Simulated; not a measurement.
Someone proposes this structure and relaxes it. Ga(Me)2(NH2) (intended: SMILES [CH3][Ga]([CH3])[NH2]), positions of Ga1 and C2 exchanged.

```xyz
12

Ga    -1.4036    -1.3956    -0.0752
C      0.0965    -0.0305     0.0778
H     -1.0297    -2.3384    -0.4820
H     -2.2028    -1.0363    -0.7270
H     -1.8288    -1.6039     0.9091
C      0.2433     1.7632    -0.8691
H      0.8890     1.6843    -1.7469
H      0.6722     2.5164    -0.2041
H     -0.7362     2.1127    -1.2050
N      1.4478    -0.4472     1.2355
H      2.2789     0.1123     1.3832
H      1.5735    -1.3373     1.7037
```
Charge 0, spin multiplicity 1.

Question: Where does a relaxation with PBE0/def2-TZVP, restricted take it?

Answer: After 26 energy evaluations the energy has fallen by 382.8 kcal/mol and it rearranges. Against the start: Newly counted as bonds: C2–C6 (2.03 → 1.48 Å), C2–N10 (1.83 → 1.29 Å). The end point (Cs): minimum.

Final geometry:
Distances (Å): Ga1–C2 2.092, Ga1–H3 1.585, Ga1–H4 1.585, Ga1–H5 1.607, C2–C6 1.477, C2–N10 1.292, C6–H7 1.094, C6–H8 1.096, C6–H9 1.094, N10–H11 1.016, N10–H12 1.015; angles (°): C2–Ga1–H3 104.2, C2–Ga1–H4 104.2, C2–Ga1–H5 96.1, H3–Ga1–H4 116.4, H3–Ga1–H5 116.0, H4–Ga1–H5 115.9, Ga1–C2–C6 127.5, Ga1–C2–N10 115.3, C6–C2–N10 117.2, C2–C6–H7 108.5, C2–C6–H8 114.8, C2–C6–H9 108.4, H7–C6–H8 109.6, H7–C6–H9 105.4, H8–C6–H9 109.6, C2–N10–H11 123.7, C2–N10–H12 118.2, H11–N10–H12 118.1.

Another start of this set ends 54.4 kcal/mol lower at this level (the intended structure, SMILES [CH3][Ga]([CH3])[NH2]; C2v). Bonds are judged by distance (1.2 times the sum of covalent radii, 1.32 for bridging hydrogen, 1.5 where pieces are held stiffly; atoms across a flat four-ring of two O, N, S or halogen bridges, and doubly bridged s-block atoms, are not joined).
